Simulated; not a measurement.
Saddle point of C$_{4}$H$_{12}$Cl$_{2}$N$_{2}$Zr, closed shell (C₄H₁₂Cl₂N₂Zr ([CH3][N]([CH3])[Zr]([Cl])([Cl])[N]([CH3])[CH3]) → C₂H₅Cl₂NZr ([CH3][N]1[CH2][Zr]1([Cl])[Cl]) + C₂H₇N (CNC) (still joined by a long Zr–N bond); bonds formed: Zr1–C7, N2–H8; bonds broken: C7–H8; bonds weakened to dative contacts: Zr1–N2), PBE0-D4/def2-TZVP structure:

```
21
angstrom
Zr -1.0244 -0.8154 -0.1700
N -0.5642 1.1626 0.7220
C -1.4105 2.3142 0.4766
C 0.1214 1.2194 1.9986
N 0.5601 -1.5900 -1.0119
C 1.2897 -2.6669 -1.6123
C 1.1402 -0.2738 -0.8795
H 0.3478 0.7304 -0.1453
Cl -2.7003 -0.4931 -1.8168
Cl -1.6328 -2.2545 1.6137
H -1.8416 2.2681 -0.5259
H -0.8331 3.2449 0.5532
H -2.2384 2.3751 1.1949
H 0.8353 0.3932 2.0816
H -0.5731 1.1380 2.8430
H 0.6824 2.1576 2.1042
H 1.5548 -2.4323 -2.6510
H 0.6884 -3.5781 -1.6074
H 2.2201 -2.8650 -1.0649
H 1.3302 0.2215 -1.8409
H 2.0482 -0.2560 -0.2618
```

Energies are electronic, without zero-point energy. Barriers and step energies count from the start structure reached by relaxing down the imaginary mode; all methods use the PBE0-D4 structures, on which another method's saddle can fall below an end. Computed with an electronic-structure code (basis: def2-TZVPP, with def2-QZVPP for the basis limit); correlated methods freeze the cores. Core potentials replace the inner electrons of the atoms past krypton. B3LYP uses VWN-RPA correlation. Extrapolation: Hartree–Fock as exp(−7.88 √X), correlation as X^−2.97.

| method | barrier (kcal/mol) | step energy (kcal/mol) |
| --- | --- | --- |
| SPW92 | 31.51 | 19.52 |
| PBE-D4 | 36.58 | 21.24 |
| BLYP-D4 | ? | 23.74 |
| r2SCAN-D4 | 39.63 | 22.06 |
| B97M-V | ? | 22.44 |
| PBE0-D4 | 39.26 | 20.40 |
| B3LYP-D4 | 43.33 | 22.90 |
| r2SCAN0-D4 | 41.39 | 21.04 |
| BHLYP-D4 | 47.26 | 22.52 |
| CAM-B3LYP-D4 | 43.73 | 22.31 |
| wB97X-V | 42.90 | 20.93 |
| wB97M-V | 42.41 | 20.07 |
| B2PLYP | ? | 21.83 |
| PBE-QIDH | 40.30 | 19.46 |
| RPA on PBE | 41.61 | 20.08 |
| HF | 55.72 | 24.34 |
| MP2 | 39.15 | 18.54 |
| CCSD | 44.30 | 20.29 |
| CCSD(T) | 41.89 | 19.96 |

Task: Fill in the withheld barriers. (To be estimated.)

Result: By the calculation: B2PLYP 42.56; B97M-V 43.71; BLYP-D4 41.50 kcal/mol. Each is the energy of the saddle less that of the start structure, by the same method.

For comparison, the barrier by CCSD(T) at an estimated basis limit (MP2 extrapolated from triple and quadruple zeta, plus CCSD(T) − MP2 in triple zeta) is 41.88 kcal/mol.

T1 diagnostic: at most 0.016.

Labels in which every atom is bracketed show which atoms are joined, not bond orders.

For scale, one of the runs: CCSD(T)/def2-TZVPP, 494 basis functions (an equivalent command: `dft run in.yaml --threads 6 --backend cuda`). Hardware: 6 CPU threads and a share of one NVIDIA H100, shared host. Wall time 8.6 min; peak host memory 2.6 GiB.
